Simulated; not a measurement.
Reaction (cleavage of the B–Al bond): `[CH3][Al]([Cl])[BH]S` + PH₃ → `PBS` + `[CH3][AlH][Cl]`

Computed with an electronic-structure code on PBE0-D4/def2-TZVP structures; ΔE is electronic, products minus reactants. CCSD(T)/CBS adds triple-zeta CCSD(T) − MP2 to the extrapolated MP2 energy (def2 sets, frozen cores). This one scheme is used for every species. DFT in def2-TZVPP. Each species was taken in one conformer, which may not be the lowest.

Task: Is it downhill or uphill in electronic energy at CCSD(T)/CBS, and by how much? (An estimate is asked.)

Result: Computed: Downhill: ΔE = -35.6 kJ/mol.

Task: What do these levels give: LDA (SPW92), r2SCANh-D4, r2SCAN0-D4, ωB97X-V, BHLYP, CCSD/def2-SVP, CCSD(T)/def2-SVP, HF/def2-TZVPP, SCS-MP2/def2-TZVPP, HF/def2-QZVPP, HF/CBS(def2), MP2/CBS(def2)? (Estimate.)

Result: the program gave: LDA (SPW92) -40.9, r2SCANh-D4 -41.4, r2SCAN0-D4 -41.3, ωB97X-V -38.0, BHLYP -39.8, CCSD/def2-SVP -35.5, CCSD(T)/def2-SVP -35.6, HF/def2-TZVPP -40.2, SCS-MP2/def2-TZVPP -38.3, HF/def2-QZVPP -40.5, HF/CBS(def2) -40.6, MP2/CBS(def2) -42.9 kJ/mol.

Largest T1 diagnostic among the species: 0.016.

Leaving LDA and LC-ωPBE aside and taking each functional with its dispersion term where it has one, the values, not all of them listed here, spread over 16.9 kJ/mol, from B97M-V to PBE-D4. LDA lies −3.2 kJ/mol from PBE without D4.

Wall times of runs on species here (4 to 10 atoms): CCSD(T)/def2-SVP single point (4 runs), 0.2 to 6.5 s each; PBE0-D4/def2-TZVP vibrational analysis (4 runs), 8.5 s to 4.2 min each. They ran on 2 to 4 threads of Arm Neoverse N1 or Intel Xeon at 2.5 GHz (where recorded). Some hosts were shared, and the program was a development build.
